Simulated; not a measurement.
Values are calculated unless marked as measured or tabulated.
Co6+, 21 electrons, occupied as [Ar] 3d2.75 4d0.25 (fractional occupations, a model configuration). Level of theory: non-relativistic Kohn-Sham, SCAN, spin-polarised, spherical densities, point nucleus; open shells are filled with parallel spins first; meta-GGA in the generalised Kohn-Sham scheme (a radial shooting solver on a logarithmic mesh with Libxc functionals).

Local quantities along the radius. ELF = 1/(1 + alpha^2) is the electron localisation function; alpha = (tau - tau_W)/tau_unif compares the Pauli kinetic energy density with that of the uniform gas (summed over spins); s = |grad rho|/(2 (3 pi^2)^(1/3) rho^(4/3)) is the reduced gradient; -r V(r) is the screened charge that the Kohn-Sham potential of spin up presents (atomic units); 4 pi r^2 rho is in e/bohr.

r (bohr)	ELF	alpha	s	-r V(r)	4 pi r^2 rho
0.00186	1.000	0.01498	0.3800	26.86	0.5261
0.002422	1.000	0.01560	0.3838	26.81	0.8654
0.003154	1.000	0.01645	0.3889	26.74	1.411
0.004074	1.000	0.01758	0.3952	26.66	2.240
0.005305	1.000	0.01923	0.4039	26.54	3.554
0.006908	1.000	0.02162	0.4154	26.39	5.526
0.008995	0.999	0.02518	0.4308	26.20	8.374
0.01162	0.999	0.03053	0.4508	25.96	12.13
0.01513	0.998	0.03953	0.4785	25.64	17.04
0.0197	0.997	0.05536	0.5161	25.23	22.63
0.02565	0.993	0.08566	0.5670	24.72	27.99
0.03314	0.979	0.1470	0.6320	24.12	31.62
0.04315	0.921	0.2924	0.7116	23.40	32.36
0.05618	0.710	0.6391	0.7726	22.52	29.92
0.07316	0.378	1.282	0.7124	21.51	26.52
0.0945	0.287	1.577	0.4775	20.08	26.04
0.1231	0.478	1.045	0.2997	18.60	30.39
0.1602	0.747	0.5822	0.3419	17.28	35.94
0.2086	0.827	0.4566	0.5097	15.70	35.02
0.2695	0.688	0.6742	0.7372	13.82	25.74
0.3509	0.227	1.843	0.7776	12.28	15.56
0.457	0.250	1.730	0.2857	10.96	13.61
0.595	0.710	0.6393	0.2825	9.713	16.51
0.7748	0.826	0.4589	0.5563	8.505	14.74
1.001	0.733	0.6034	0.9831	7.635	8.197
1.303	0.329	1.427	1.826	6.539	2.626
1.697	0.022	6.709	3.002	6.538	0.5553
2.21	0.009	10.44	2.439	6.420	0.1796
2.854	0.010	9.835	3.490	6.356	0.08474
3.717	0.002	20.02	8.201	6.237	0.02033
4.84	0.000	87.12	25.50	6.101	0.001706

On this mesh the ELF has minima near r = 0.095, 0.40 bohr, which separate the shells, and maxima near 0.21 (0.83), 0.77 (0.83).

Cost: the run behind this took 0.12 s of wall time on one thread of Arm Neoverse V2. The host was shared with other jobs.
